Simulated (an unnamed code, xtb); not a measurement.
System: TlCl (charge 0, singlet). SMILES: [Cl][Tl]

Atoms: Tl1, Cl2. Bonds: Tl1-Cl2.

Optimised bond lengths (Å) and angles (degrees) at several levels: GFN2-xTB with xtb; HF/def2-TZVP with the unnamed code; SVWN5/def2-TZVP with the unnamed code; r2SCAN/def2-TZVP with the unnamed code; B3LYP-D3(BJ)/def2-TZVP with the unnamed code; PBE0/def2-TZVP with the unnamed code; wB97X-V/def2-TZVP with the unnamed code.

```
coordinate  GFN2-xTB  HF/def2-TZVP  SVWN5/def2-TZVP  r2SCAN/def2-TZVP  B3LYP-D3(BJ)/def2-TZVP  PBE0/def2-TZVP  wB97X-V/def2-TZVP
----------  --------  ------------  ---------------  ----------------  ----------------------  --------------  -----------------
Tl1-Cl2        2.591         2.534            2.466        (withheld)                   2.532           2.502              2.496
```

Question: What belongs in the gaps?

Answer: 
- Tl1-Cl2, r2SCAN/def2-TZVP: 2.505
